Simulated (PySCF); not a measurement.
Input for PySCF:
```python
from pyscf import gto, scf, dft

mol = gto.Mole()
mol.atom = '''
    C    -1.76238477   -0.01833772    0.07881161
    I     0.28516808    0.00308136   -0.00770438
    H    -2.28046389    0.90745591   -0.05339585
    H    -2.25913562   -0.96074191   -0.01114158
'''
mol.basis = 'sto-3g'
mol.spin = 1
mol.verbose = 4
mol.build()

mf = dft.UKS(mol)
mf.xc = 'pbe0'
mf.kernel()
mf.analyze()
```

Q: What does this run give for the <S^2>, dipole moment?

A: 
The <S^2> comes out as 0.755 and the dipole moment comes out as 1.07 D.

These values belong to the state on which the SCF converged, which isn't shown to be the lowest.
